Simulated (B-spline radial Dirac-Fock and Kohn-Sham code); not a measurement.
Scattering functions of Bh⁶⁸⁺

System: Bh⁶⁸⁺, configuration [Kr] 4d3 (predicted ground configuration).

Model: Dirac-Fock densities. Program: a radial atomic solver. f₀ is the Fourier transform of the spherical electron density, S the Waller-Hartree incoherent function, and s = sin θ/λ.

| s (Å⁻¹) | f₀ | S |
| --- | --- | --- |
| 0 | 39.000 | 0.000 |
| 0.05 | 38.981 | 0.018 |
| 0.1 | 38.923 | 0.072 |
| 0.15 | 38.827 | 0.160 |
| 0.2 | 38.694 | 0.284 |
| 0.25 | 38.524 | 0.440 |
| 0.3 | 38.317 | 0.629 |
| 0.35 | 38.076 | 0.848 |
| 0.4 | 37.800 | 1.096 |
| 0.45 | 37.492 | 1.371 |
| 0.5 | 37.153 | 1.670 |
| 0.6 | 36.389 | 2.334 |
| 0.7 | 35.521 | 3.069 |
| 0.8 | 34.565 | 3.858 |
| 0.9 | 33.538 | 4.683 |
| 1 | 32.455 | 5.530 |
| 1.1 | 31.335 | 6.385 |
| 1.2 | 30.193 | 7.237 |
| 1.4 | 27.899 | 8.908 |
| 1.6 | 25.677 | 10.505 |
| 1.8 | 23.601 | 12.014 |
| 2 | 21.717 | 13.434 |
| 2.5 | 17.914 | 16.588 |
| 3 | 15.191 | 19.176 |
| 3.5 | 13.118 | 21.280 |
| 4 | 11.380 | 23.052 |
| 5 | 8.550 | 26.017 |
| 6 | 6.642 | 28.426 |

f₀ starts at the number of electrons, 39, and has fallen to half at s ≈ 2.29 Å⁻¹. The sum of ⟨r²⟩ over the electrons is 1.045 bohr².

Values without a named source are computed, but for edge energies of neutral atoms, which are taken from tables.
